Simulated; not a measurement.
Values are calculated unless marked as measured or tabulated.
Mn10+, 15 electrons, occupied as [Ne] 3s2 3p2 4f1 (not the ground configuration). Level of theory: non-relativistic Kohn-Sham, LDA (Slater exchange, Perdew-Wang correlation), spin-polarised, spherical densities, point nucleus; open shells are filled with parallel spins first (a radial shooting solver on a logarithmic mesh with Libxc functionals).

Radial electron density D(r) = 4 pi r^2 rho(r):

```
   r/bohr * D(r) (the largest magnitude, 32.4, reaches the edge; | marks zero)
 0.006908 |       *
 0.007851 |        *
 0.008852 |          *
  0.01006 |             *
  0.01134 |               *
  0.01279 |                  *
  0.01454 |                      *
  0.01639 |                          *
  0.01863 |                              *
    0.021 |                                  *
  0.02387 |                                      *
  0.02691 |                                          *
  0.03035 |                                             *
  0.03449 |                                                *
  0.03889 |                                                 *
   0.0442 |                                                  *
  0.04983 |                                                 *
  0.05664 |                                               *
  0.06386 |                                            *
    0.072 |                                         *
  0.08183 |                                       *
  0.09226 |                                     *
   0.1049 |                                      *
   0.1182 |                                        *
   0.1344 |                                            *
   0.1515 |                                                *
   0.1708 |                                                    *
   0.1942 |                                                      *
   0.2189 |                                                     *
   0.2488 |                                                *
   0.2805 |                                         *
   0.3188 |                               *
   0.3595 |                       *
   0.4053 |                 *
   0.4606 |             *
   0.5194 |           *
   0.5903 |           *
   0.6656 |            *
   0.7564 |           *
   0.8529 |         *
   0.9616 |      *
    1.093 |    *
    1.232 |  *
    1.401 | *
    1.579 |*
    1.795 |*
    2.024 |*
    2.282 *
    2.593 *
    2.924 *
    3.323 *
    3.747 *
    4.258 *
```

D(r) has 3 maxima, at r = 0.0428, 0.197, 0.645 bohr, and minima at 0.0953, 0.541 bohr, inside which lie 2.13, 10.58 electrons.

Time and hardware: the calculation behind this needed 0.15 s of wall time on one thread (processor not recorded).
